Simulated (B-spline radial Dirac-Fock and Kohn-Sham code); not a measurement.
# Magnetic form factor of the 5f shell of Bk

System: the Bk atom in the configuration [Rn] 5f9 7s1 7p1 (not the ground configuration).

Method: Dirac-Fock orbitals of the configuration average with a finite nucleus. Computed with a radial finite-basis atomic code. ⟨j_K⟩ is the integral of the 5f radial density with the spherical Bessel function j_K(4πsr), s = sin θ/λ.

```
s (Å⁻¹)     ⟨j0⟩     ⟨j2⟩    ⟨j4⟩    ⟨j6⟩
      0   1.0000   0.0000  0.0000  0.0000
   0.05   0.9672   0.0130  0.0001  0.0000
    0.1   0.8771   0.0473  0.0013  0.0000
   0.15   0.7498   0.0921  0.0055  0.0003
    0.2   0.6078   0.1362  0.0137  0.0012
   0.25   0.4688   0.1719  0.0255  0.0032
    0.3   0.3441   0.1957  0.0396  0.0066
   0.35   0.2390   0.2072  0.0544  0.0112
    0.4   0.1550   0.2077  0.0685  0.0169
   0.45   0.0911   0.1995  0.0809  0.0233
    0.5   0.0448   0.1848  0.0908  0.0300
    0.6  -0.0065   0.1452  0.1024  0.0430
    0.7  -0.0215   0.1027  0.1033  0.0536
    0.8  -0.0177   0.0653  0.0961  0.0608
    0.9  -0.0066   0.0364  0.0837  0.0641
      1   0.0052   0.0164  0.0688  0.0638
    1.1   0.0147   0.0042  0.0537  0.0606
    1.2   0.0208  -0.0021  0.0398  0.0554
    1.4   0.0239  -0.0035  0.0181  0.0418
    1.6   0.0196   0.0013  0.0054  0.0279
```

Radial moments of the shell: ⟨r²⟩ = 1.822, ⟨r⁴⟩ = 7.642, ⟨r⁶⟩ = 70.36 in powers of bohr.
